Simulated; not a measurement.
The numbers below are computed, except where a source is named.
All-electron atom: Yb IV in [Xe] 4f11 5d2 (not the ground configuration).

Level of theory: scalar-relativistic Kohn-Sham, r2SCAN, spin-polarised, spherical densities, finite nucleus; open shells are filled with parallel spins first (spin-orbit coupling, left out, can overturn this in heavy ions); meta-GGA in the generalised Kohn-Sham scheme; Fermi nuclear charge, rms radius 5.3108 fm (a radial shooting solver on a logarithmic mesh with Libxc functionals).

Energy parts (Ry):
| part | energy |
|---|---|
| total | -28113.6998 |
| kinetic | 30633.2532 |
| electron-nucleus | -68958.4872 |
| Hartree | 10794.1819 |
| exchange-correlation | -582.6478 |

Orbitals (lengths in bohr, moments of r in powers of bohr):
orbital  occ.  eigenvalue (Ry)      <r>       <r^4>      <r^2>
1s down     1        -4510.089  0.01966   7.566e-07  0.0005301
1s up       1        -4510.088  0.01966   7.566e-07  0.0005301
2s up       1        -769.0934  0.08333   0.0001163   0.008211
2s down     1        -769.0811  0.08332   0.0001163   0.008210
2p up       3        -678.0616  0.07416  0.00008939   0.006718
2p down     3        -678.0518  0.07416  0.00008938   0.006718
3s up       1        -177.2428   0.2165    0.004335    0.05360
3s down     1        -177.0923   0.2164    0.004325    0.05355
3p up       3        -149.6692   0.2161    0.004613    0.05417
3p down     3        -149.5175   0.2160    0.004601    0.05410
3d up       5        -116.0295   0.1963    0.003613    0.04518
3d down     5        -115.9084   0.1961    0.003600    0.04511
4s up       1        -38.48623   0.4863      0.1032     0.2668
4s down     1        -38.18134   0.4865      0.1034     0.2670
4p up       3        -29.34898   0.5153      0.1358     0.3018
4p down     3        -29.04975   0.5156      0.1362     0.3022
4d up       5        -17.26191   0.5535      0.2037     0.3550
4d down     5        -16.96407   0.5543      0.2052     0.3560
5s up       1         -7.15738    1.155       3.289      1.498
5s down     1         -6.96477    1.158       3.310      1.504
5p up       3         -4.87714    1.332       6.055      2.004
5p down     3         -4.68834    1.331       6.023      2.000
4f up       7         -3.94577   0.6722      0.7711     0.5688
4f down     4         -3.65348   0.6773      0.8034     0.5788
5d up       2         -2.18638    1.853       25.72      3.954
5d down     0         -1.97277    1.856       26.89      3.989
6s up       0         -1.91811    2.755       102.0      8.464
6s down     0         -1.70845    2.860       121.4      9.155
6p up       0         -1.41084    3.321       215.5      12.30

The highest occupied level is 5d up at -29.747 eV. Spin moment in Bohr magnetons: 5. The spin density at the nucleus is -3.67 e/bohr^3 (1s 0.05, 2s -1.64, 3s -15.80, 4s 7.53, 5s 6.20). The density falls to 0.001 e/bohr^3 at r = 3.40 bohr. Summed over all electrons, <r^2> = 36.06 bohr^2, which gives a Langevin (diamagnetic) susceptibility term of -28.6 x 10^-6 cm^3/mol.

Timing: the run behind this took 0.19 s on one thread (processor not recorded).
